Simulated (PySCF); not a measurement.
Computed with PBE-D3(BJ)/def2-TZVP // PBE0-D3(BJ)/def2-TZVP (PySCF). All species are isolated molecules in the gas phase. One relaxed conformer stands for a flexible species; it need not be the lowest. Delta-SCF ions had no search for a lower state. Excitations are Tamm–Dancoff values on a coarser integration grid. The basis has no diffuse functions, so Rydberg states are missing or too high.

Reference species (SMILES): `SC1CC1` (H–S–C–C torsion 37°) (neutral, multiplicity 1).

```json
{
 "vertical ionisation energy (Delta-SCF)": "8.56 eV",
 "HOMO–LUMO gap": "4.78 eV",
 "S1 oscillator strength": "0.001",
 "T1 excitation (TDA)": "4.47 eV"
}
```

Changed species: `CC(C)=S`.

Give the shifts of the vertical ionisation energy (Delta-SCF), HOMO–LUMO gap, S1 oscillator strength and T1 excitation (TDA).

the vertical ionisation energy (Delta-SCF) decreases by 0.16 eV, to 8.40 eV; the HOMO–LUMO gap falls by 2.53 eV, to 2.25 eV; the S1 oscillator strength is nearly the same; the T1 excitation (TDA) falls by 2.50 eV, to 1.97 eV.
